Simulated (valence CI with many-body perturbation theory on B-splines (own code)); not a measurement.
## E1 transitions of Md³⁵⁺

Calculated by relativistic CI+MBPT: six valence electrons over a frozen Dirac-Fock core [Kr] 4d10 4f14, radial functions for each j: 9 s, 9 p, 8 d, 6 f, 3 g, 1 h, with the one-electron correlation potential Σ1 (screened to all orders), the two-electron term Σ2, the three-electron term Σ3, Breit, model QED; selected single and double excitations, second order for the rest, scaled by the run's own slope (own B-spline code, finite nucleus).

No measured spectrum was set against this ion. As an estimate, large intervals hold to a few tenths of a per cent, small ones and those within an open d or f shell to about a per cent. Among the levels kept, up to 330 cm⁻¹ of a level comes from second order outside the variational space, and about a tenth of that is noise between levels of different J, which matters for small intervals. The list stops below the first excitations out of the core.

Lines 1 to 25 of 25 in falling wavelength, among levels below 250.19 eV, chosen from the strongest by gf and those to the six lowest levels. Wavelengths and rates use the calculated energies. Electric multipoles are in the length gauge, E1 and E2 with the static RPA response of the core. Weak lines are less certain than strong ones. Lines between different terms over intervals too small for the method are left out, as are lines whose strength nearly cancels. The highest levels of a list are the least certain.

Levels are named by their leading jj configuration (3d3/2^4 stands for four electrons in 3d with j = 3/2), which in mixed levels can hold well under half, so a name can repeat and another be missing.

| λ vac (Å) | Upper | Lower | A (s⁻¹) | S (a.u.) |
| --- | --- | --- | --- | --- |
| 4265 | (5s^2 5p1/2^2 5p3/2 5d3/2) J=1 | (5s^2 5p1/2 5p3/2^3) J=2 | 4.88e+03 | 5.60e-04 |
| 3828 | (5s^2 5p1/2^2 5p3/2 5d3/2) J=3 | (5s^2 5p1/2 5p3/2^3) J=2 | 3.79e+02 | 7.35e-05 |
| 3557 | (5s^2 5p1/2^2 5p3/2 5d3/2) J=2 | (5s^2 5p1/2 5p3/2^3) J=1 | 4.89e+02 | 5.43e-05 |
| 2288 | (5s^2 5p1/2^2 5p3/2 5d3/2) J=0 | (5s^2 5p1/2 5p3/2^3) J=1 | 1.03e+04 | 6.08e-05 |
| 2062 | (5s^2 5p1/2^2 5p3/2 5d3/2) J=1 | (5s^2 5p1/2 5p3/2^3) J=1 | 1.78e+03 | 2.31e-05 |
| 460.4 | (5s^2 5p1/2^2 5p3/2 5d5/2) J=2 | (5s^2 5p1/2 5p3/2^3) J=2 | 3.21e+06 | 7.73e-04 |
| 412.8 | (5s^2 5p1/2^2 5p3/2 5d5/2) J=2 | (5s^2 5p1/2 5p3/2^3) J=1 | 2.87e+06 | 4.99e-04 |
| 359.8 | (5s^2 5p1/2^2 5p3/2 5d5/2) J=3 | (5s^2 5p1/2 5p3/2^3) J=2 | 5.97e+04 | 9.60e-06 |
| 334.4 | (5s^2 5p1/2^2 5p3/2 5d5/2) J=1 | (5s^2 5p1/2 5p3/2^3) J=2 | 5.65e+06 | 3.13e-04 |
| 308.6 | (5s^2 5p1/2^2 5p3/2 5d5/2) J=1 | (5s^2 5p1/2 5p3/2^3) J=1 | 5.77e+04 | 2.51e-06 |
| 144.1 | (5s 5p1/2^2 5p3/2^3) J=2 | (5s^2 5p1/2 5p3/2^3) J=2 | 1.19e+10 | 8.79e-02 |
| 139.1 | (5s 5p1/2^2 5p3/2^3) J=2 | (5s^2 5p1/2 5p3/2^3) J=1 | 1.47e+10 | 9.78e-02 |
| 130.6 | (5s 5p1/2^2 5p3/2^3) J=1 | (5s^2 5p1/2 5p3/2^3) J=2 | 3.74e+10 | 1.24e-01 |
| 126.5 | (5s 5p1/2^2 5p3/2^3) J=1 | (5s^2 5p1/2 5p3/2^3) J=1 | 7.59e+09 | 2.27e-02 |
| 97.27 | (5s^2 5p1/2^2 5p3/2 5d3/2) J=1 | (5s^2 5p1/2^2 5p3/2^2) J=0 | 1.16e+10 | 1.59e-02 |
| 94.34 | (5s^2 5p1/2^2 5p3/2 5d3/2) J=2 | (5s^2 5p1/2^2 5p3/2^2) J=2 | 1.94e+10 | 4.03e-02 |
| 92.56 | (5s^2 5p1/2^2 5p3/2 5d3/2) J=1 | (5s^2 5p1/2^2 5p3/2^2) J=2 | 3.67e+10 | 4.31e-02 |
| 92.33 | (5s^2 5p1/2^2 5p3/2 5d3/2) J=3 | (5s^2 5p1/2^2 5p3/2^2) J=2 | 2.05e+09 | 5.56e-03 |
| 78.48 | (5s^2 5p1/2^2 5p3/2 5d5/2) J=2 | (5s^2 5p1/2^2 5p3/2^2) J=2 | 2.37e+11 | 2.82e-01 |
| 76.71 | (5s^2 5p1/2^2 5p3/2 5d5/2) J=1 | (5s^2 5p1/2^2 5p3/2^2) J=0 | 4.16e+11 | 2.78e-01 |
| 74.91 | (5s^2 5p1/2^2 5p3/2 5d5/2) J=3 | (5s^2 5p1/2^2 5p3/2^2) J=2 | 7.88e+11 | 1.14e+00 |
| 73.75 | (5s^2 5p1/2^2 5p3/2 5d5/2) J=1 | (5s^2 5p1/2^2 5p3/2^2) J=2 | 5.93e+10 | 3.52e-02 |
| 57.12 | (5s 5p1/2^2 5p3/2^3) J=2 | (5s^2 5p1/2^2 5p3/2^2) J=2 | 6.90e+11 | 3.17e-01 |
| 56.50 | (5s 5p1/2^2 5p3/2^3) J=1 | (5s^2 5p1/2^2 5p3/2^2) J=0 | 4.48e+11 | 1.19e-01 |
| 54.87 | (5s 5p1/2^2 5p3/2^3) J=1 | (5s^2 5p1/2^2 5p3/2^2) J=2 | 8.87e+11 | 2.17e-01 |

The run behind this took 7.5 min of wall time on one thread of Intel Xeon at 2.3 GHz. The host was shared, so the time is rough.
